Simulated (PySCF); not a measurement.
## Fine-structure interval along the 13-electron series

Calculated with PySCF 2.14 and a two-component X2C-1e Hamiltonian (Gaussian nucleus, no Breit or QED terms), each ion in its own even-tempered basis scaled to its charge; GMP2 freezes 1s2 and drops the highest virtual spinors. Values in cm⁻¹.

| ion | configuration | GHF (screened spin-orbit) | GMP2 (screened spin-orbit) | GHF (bare spin-orbit) |
| --- | --- | --- | --- | --- |
| Cm⁸³⁺ | [Ne] 3s2 3p1 | 10677000 | 10667000 | 10957000 |
| Cf⁸⁵⁺ | [Ne] 3s2 3p1 | 11878000 | 11868000 | 12187000 |

Fill in the row of Bk⁸⁴⁺.

configuration: [Ne] 3s2 3p1; GHF (screened spin-orbit): 11263000; GMP2 (screened spin-orbit): 11253000; GHF (bare spin-orbit): 11558000.
